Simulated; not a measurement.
The numbers below are computed, except where a source is named.
Effect of the nuclear size on the mendelevium ion Md+, [Rn] 5f13 7s1. Level of theory: Dirac Kohn-Sham, BLYP, spin-unpolarised, spherical densities, finite nucleus; open shells fill j = l - 1/2 first; Fermi nuclear charge, rms radius 5.89 fm (a radial shooting solver on a logarithmic mesh with Libxc functionals). The rms radius is varied about that value; shifts are against it.

| rms radius (fm) | total energy shift (eV) | density at nucleus (e/bohr^3) | 1s1/2 shift (meV) | 2s1/2 shift (meV) | 5p1/2 shift (meV) | 6s1/2 shift (meV) | 6p1/2 shift (meV) | 7s1/2 shift (meV) | 7p1/2 (empty) shift (meV) |
|---|---|---|---|---|---|---|---|---|---|
| 4.8138 | -301 | 1.533e+07 | -113000 | -21000 | -38.9 | -75.2 | -4.08 | -6.16 | 0.685 |
| 5.3441 | -155 | 1.424e+07 | -58200 | -10800 | -20.1 | -38.7 | -2.11 | -3.17 | 0.352 |
| 5.8921 | 0 | 1.329e+07 | 0.000 | 0.000 | 0.000 | 0.000 | 0.000 | 0.000 | 0.000 |
| 6.2221 | 95.5 | 1.278e+07 | 35800 | 6680 | 12.4 | 23.8 | 1.31 | 1.95 | -0.216 |
| 7.265 | 407 | 1.144e+07 | 153000 | 28400 | 53.3 | 101 | 5.61 | 8.31 | -0.918 |

Slopes of the eigenvalues against <r^2> in GHz/fm^2, as finite differences over the two radii next to the reference (eigenvalue slopes, not the field-shift constants of lines): 1s1/2 2240000, 2s1/2 417000, 5p1/2 776, 6s1/2 1490, 6p1/2 81.4, 7s1/2 122, 7p1/2 (empty) -13.5.

Time and hardware: 5 timed runs behind this took 0.16 to 0.24 s of wall time each (median 0.18 s), on one thread (processor not recorded).
